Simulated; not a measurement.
Results of a calculation; reference values are marked as such.
All-electron atom: Cm2+ in [Rn] 5f8.

Code: a radial shooting solver on a logarithmic mesh with Libxc functionals. Model: scalar-relativistic Kohn-Sham, AM05, spin-polarised, spherical densities, point nucleus; open shells are filled with parallel spins first (spin-orbit coupling, left out, can overturn this in heavy ions).

Energy parts (eV):
total: -849289.82
kinetic: 1020077.35
electron-nucleus: -2168836.37
Hartree: 312963.59
exchange-correlation: -13494.39

Orbitals (lengths in bohr, moments of r in powers of bohr; r(90%) holds 90 % of the orbital's charge):
| orbital | occ. | eigenvalue (eV) | r(90%) | <1/r> |
|---|---|---|---|---|
| 1s up | 1 | -128906.1 | 0.0238 | 133.3 |
| 1s down | 1 | -128906.1 | 0.0238 | 133.3 |
| 2s up | 1 | -24513.41 | 0.0840 | 31.41 |
| 2s down | 1 | -24513.38 | 0.0840 | 31.41 |
| 2p up | 3 | -20027.24 | 0.0830 | 25.50 |
| 2p down | 3 | -20027.21 | 0.0830 | 25.50 |
| 3s up | 1 | -6282.379 | 0.204 | 11.52 |
| 3s down | 1 | -6281.724 | 0.204 | 11.52 |
| 3p up | 3 | -5051.041 | 0.215 | 9.875 |
| 3p down | 3 | -5050.356 | 0.215 | 9.875 |
| 3d up | 5 | -4058.129 | 0.203 | 9.116 |
| 3d down | 5 | -4057.578 | 0.203 | 9.117 |
| 4s up | 1 | -1648.719 | 0.427 | 5.040 |
| 4s down | 1 | -1648.244 | 0.427 | 5.039 |
| 4p up | 3 | -1247.544 | 0.467 | 4.374 |
| 4p down | 3 | -1247.112 | 0.467 | 4.374 |
| 4d up | 5 | -870.2397 | 0.495 | 3.951 |
| 4d down | 5 | -869.7625 | 0.495 | 3.951 |
| 4f up | 7 | -478.8991 | 0.505 | 3.612 |
| 4f down | 7 | -478.2144 | 0.505 | 3.613 |
| 5s up | 1 | -383.5450 | 0.865 | 2.306 |
| 5s down | 1 | -381.4226 | 0.863 | 2.312 |
| 5p up | 3 | -256.9414 | 0.986 | 1.971 |
| 5p down | 3 | -254.2501 | 0.983 | 1.978 |
| 5d up | 5 | -131.0655 | 1.17 | 1.645 |
| 5d down | 5 | -127.8494 | 1.17 | 1.651 |
| 5f up | 7 | -18.0571 | 2.03 | 1.070 |
| 5f down | 1 | -14.8907 | 2.15 | 1.045 |
| 6s up | 1 | -67.8683 | 1.92 | 0.9797 |
| 6s down | 1 | -64.6972 | 1.94 | 0.9696 |
| 6p up | 3 | -38.1187 | 2.44 | 0.7651 |
| 6p down | 3 | -35.7818 | 2.49 | 0.7490 |

The highest occupied level is 5f down at -14.891 eV. The density falls to 0.001 e/bohr^3 at r = 3.63 bohr. For comparison, the ionisation energy in NIST's Atomic Spectra Database is 20.1 eV (semi-empirical). In exact Kohn-Sham theory the highest level is minus the ionisation energy, but local and semilocal functionals leave it too shallow, through self-interaction and a potential that decays too fast; potentials with the right tail come closer. Summed over all electrons, <r^2> = 55.22 bohr^2, which gives a Langevin (diamagnetic) susceptibility term of -43.7 x 10^-6 cm^3/mol. Spin moment in Bohr magnetons: 6.

Run time: the run behind this needed 0.5 s on one thread (processor not recorded).
